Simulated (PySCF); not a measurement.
Al2(mu-NH2)2(H)4 (Al2H8N2), SMILES [NH2][AlH2].[NH2][AlH2] (of the two monomers; the molecule is their bridged dimer), neutral, multiplicity 1. Atoms are numbered in the order given.

```xyz
12

Al     0.0000     0.0000    -1.4347
Al     0.0000     0.0000     1.4347
N      0.0000     1.3723     0.0000
H      0.8228     1.9911     0.0000
H     -0.8228     1.9911     0.0000
H     -1.4158     0.0000    -2.1894
H      1.4158     0.0000    -2.1894
N      0.0000    -1.3723     0.0000
H      0.8228    -1.9911     0.0000
H     -0.8228    -1.9911     0.0000
H     -1.4158     0.0000     2.1894
H      1.4158     0.0000     2.1894
```
Charge 0, spin multiplicity 1.

Geometry: PBE-D3(BJ)/def2-SVP. The isomer is the one that the SMILES or the coordinates give; other isomers of the formula were not compared.

Method: PBE-D3(BJ)/def2-SVP (PySCF).

Frequencies are harmonic and unscaled.

| mode | ν (cm⁻¹) | IR (km/mol) | moving atoms (share of kinetic energy) |
|---|---|---|---|
| 1 | 92 | 26.0 | H 47 %, N 34 %, Al 19 % |
| 2 | 328 | 0.0 | Al 73 %, N 16 %, H 10 % |
| 3 | 351 | 0.0 | H 91 %, Al 9 % |
| 4 | 385 | 21.2 | H 97 % |
| 5 | 423 | 0.0 | H 100 % |
| 6 | 439 | 0.0 | H 99 % |
| 7 | 448 | 0.0 | N 50 %, Al 42 %, H 8 % |
| 8 | 512 | 0.5 | N 49 %, H 30 %, Al 21 % |
| 9 | 515 | 49.6 | N 45 %, Al 33 %, H 22 % |
| 10 | 579 | 0.0 | N 72 %, Al 17 %, H 11 % |
| 11 | 609 | 0.0 | H 75 %, N 25 % |
| 12 | 622 | 0.0 | H 96 % |
| 13 | 703 | 284.6 | H 94 % |
| 14 | 717 | 183.3 | H 61 %, N 26 %, Al 12 % |
| 15 | 735 | 545.2 | H 74 %, Al 19 % |
| 16 | 739 | 0.0 | H 92 %, Al 8 % |
| 17 | 788 | 0.0 | H 100 % |
| 18 | 815 | 0.0 | H 78 %, N 20 % |
| 19 | 819 | 535.4 | H 76 %, N 21 % |
| 20 | 828 | 0.0 | H 93 % |
| 21 | 1498 | 75.3 | H 91 %, N 9 % |
| 22 | 1510 | 0.0 | H 93 % |
| 23 | 1850 | 262.6 | H 99 % |
| 24 | 1857 | 0.0 | H 95 % |
| 25 | 1860 | 0.0 | H 98 % |
| 26 | 1861 | 527.3 | H 95 % |
| 27 | 3425 | 0.0 | H 95 % |
| 28 | 3426 | 53.4 | H 95 % |
| 29 | 3499 | 59.5 | H 92 %, N 8 % |
| 30 | 3499 | 0.0 | H 92 %, N 8 % |
